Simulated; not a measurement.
Reactions of CH$_{4}$FNOSi (`N[Si]1(F)CO1`).

Isolated molecules relaxed with PBE0-D4/def2-TZVP; ΔE leaves out vibrations. CCSD(T)/CBS adds triple-zeta CCSD(T) − MP2 to the extrapolated MP2 energy (def2 sets, frozen cores). This one scheme is used for every species, atoms too. Functionals use def2-TZVPP. No spin–orbit coupling; open shells (•) take unrestricted orbitals. Spin–orbit coupling would lower the free atoms: a little for C, F, O, Si. Elements past krypton have def2 core potentials. Bonds to Ge, In, Se are less sure, by a few kJ/mol each and by 10 to 20 or more in all where they break to atoms, as the def2 sets lack core-valence functions. Scalar relativity is left out up to krypton. One conformer a species, not always the lowest.

```csv
reaction,CCSD(T)/CBS(def2) (kJ/mol)
`N[Si]1(F)CO1` + HCl → `N[Si]1(Cl)CO1` + H–F,41
`N[Si]1(F)CO1` + H–F → `F[Si]1(F)CO1` + NH₃,-61
`N[Si]1(F)CO1` + `[CH3][In]([NH2])[GeH3]` → `F[Si]1([GeH3])CO1` + `[CH3][In]([NH2])[NH2]`,106
`N[Si]1(F)CO1` → C• + F• + 4 H• + N• + O• + Si•,?
`N[Si]1(F)CO1` → `O/C(F)=N/[SiH3]`,?
`N[Si]1(F)CO1` + H₂ → `F[SiH]1CO1` + NH₃,56
`N[Si]1(F)CO1` → `C=N[SiH](O)F`,-65
`N[Si]1(F)CO1` → `NC1(F)O[SiH2]1`,?
`N[Si]1(F)CO1` + `O[SiH2][Se][SiH3]` → `O[Si]1(F)CO1` + `N[SiH2][Se][SiH3]`,6
`N[Si]1(F)CO1` + H₂Se → `F[Si]1([SeH])CO1` + NH₃,9
```

(1) Fill in the missing values. (Best estimate.)

Largest T1 diagnostic: 0.014, for `NC1(F)O[SiH2]1`.

Answers

(1) Computed: `N[Si]1(F)CO1` → C• + F• + 4 H• + N• + O• + Si•: +3559.8 kJ/mol; `N[Si]1(F)CO1` → `O/C(F)=N/[SiH3]`: +235.0 kJ/mol; `N[Si]1(F)CO1` → `NC1(F)O[SiH2]1`: +314.0 kJ/mol.

Wall times of runs on species here (2 to 12 atoms): PBE0-D4/def2-TZVPP single point (19 runs), 0.05 to 7 s each on 2 to 4 threads, plus one NVIDIA H100 GPU for one of the runs; PBE0-D4/def2-TZVP vibrational analysis (14 runs), 0.15 s to 5.1 min each on 2 to 4 threads, plus one NVIDIA H100 GPU for one of the runs. They ran on various AMD EPYC, Arm Neoverse and Intel Xeon processors (where recorded). Some hosts and some GPUs were shared, so the times are rough. The program was a development build.
